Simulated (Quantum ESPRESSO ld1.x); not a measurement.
All-electron atom: Md4+ in [Rn] 5f11. Method: Dirac Kohn-Sham, revPBE, spin-unpolarised, spherical densities, point nucleus; open shells fill j = l - 1/2 first; computed with ld1.x of Quantum ESPRESSO 7.5.

Spin-orbit splittings of the eigenvalues, e(l+1/2) - e(l-1/2), with zeta = 2 splitting/(2l+1) and mean radii in bohr:

shell  occ.  splitting (eV)  zeta (eV)  <r> j=l-1/2  <r> j=l+1/2
2p        6            6170       4113      0.03875      0.05031
3p        6            1456      970.9       0.1188       0.1395
3d       10           276.9      110.8       0.1196       0.1255
4p        6           397.2      264.8       0.2711       0.3103
4d       10           69.93      27.97       0.3037       0.3148
4f       14               ?          ?       0.2970       0.3023
5p        6           103.9      69.24       0.5721       0.6537
5d       10           15.35      6.140       0.7116       0.7389
5f       11           2.384     0.6812       0.9883        1.015
6p        6           17.81      11.88        1.319        1.548

Estimate the 4f splitting.

Answer. 19.54 eV (zeta = 5.584 eV).

Run time: the run behind this took 1.1 s on one thread (processor not recorded).
